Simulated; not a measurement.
The numbers below are computed, except where a source is named.
Task: Level of theory: scalar-relativistic Kohn-Sham, PBEsol, spin-unpolarised, spherical densities, finite nucleus; Fermi nuclear charge, rms radius of each element as measured or else 0.836 A^(1/3) + 0.57 fm (a radial shooting solver on a logarithmic mesh with Libxc functionals). Each species is in its NIST ground configuration. Rank Hs3+, Db3+, Rf3+, Sg3+, Bh3+ by radius at which the density is 0.001 e/bohr^3 (bohr), largest first.

Result: Rf3+ 3.79, Hs3+ 3.76, Bh3+ 3.64, Sg3+ 3.63, Db3+ 3.58.

Cost: 10 timed runs behind this took 0.19 to 0.2 s of wall time each (median 0.2 s), on one thread (processor not recorded).
